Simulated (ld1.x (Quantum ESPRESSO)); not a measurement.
# Cd (Z = 48): excitation energies, all-electron against PAW

* Element: Cd
* Generator: ld1.x (Quantum ESPRESSO) 7.5
* Type: PAW
* Functional: PBE
* Relativity: scalar-relativistic
* Frozen core: [Ar] 3d10
* Valence charge: 20
* Reference configuration: 4s2 4p6 4d10 5s2 5p0
* Partial waves: 4s (bound): rcut 1.15, rcutus 1.35 bohr; 5s (bound): rcut 1.15, rcutus 1.35 bohr; 4p (bound): rcut 1.30, rcutus 1.40 bohr; 5p (bound, empty): rcut 1.30, rcutus 1.40 bohr; 4d (bound): rcut 1.40, rcutus 1.65 bohr; 4d channel at 3.8 Ry: rcut 1.40, rcutus 1.65 bohr
* Local potential: all-electron potential smoothed inside 1.15 bohr (lloc = -1)
* Core correction: a·sin(br)/r model core inside 1.05 bohr
* Augmentation charge: BESSEL, radius 1.15 bohr

Energies are relative to the spin-unpolarised reference configuration 4s2 4p6 4d10 5s2 5p0; without spin polarisation the order of configurations can differ from experiment.

Its overlap operator is not positive definite in a basis up to 400 Ry (lowest eigenvalue s -1.49, d -1.22), so the file is unfit for use: the generalised eigenproblem breaks down once the basis is large enough, and its test numbers describe a broken file.

```
 valence configuration  charge  ΔE all-electron (eV)  error AE − PS (meV)
  4s2 4p6 4d10 5s1 5p0      +1                 9.272                 -1.5
  4s2 4p6 4d10 5s0 5p0      +2                26.398                 -5.1
   4s2 4p6 4d9 5s0 5p0      +3                64.407                  +21
  4s1 4p6 4d10 5s2 5p0      +1               113.516                  +88
4s2 4p6 4d10 5s1.5 5p0    +0.5                 3.710                 -0.6
  4s2 4p5 4d10 5s2 5p0      +1                74.200                  +78
   4s2 4p6 4d9 5s2 5p1       0                12.646                  +25
```

Levels in the configuration 4s1 4p6 4d10 5s2 5p0:

```csv
level,all-electron (eV),pseudo (eV)
4s,-121.609,-121.364
4p,-82.264,-82.022
4d,-25.684,-25.573
5s,-14.697,-14.700
```

The ghost test of this file was not conclusive.

Time and hardware: the run behind this took 2.2 s of wall time on one thread (processor not recorded).
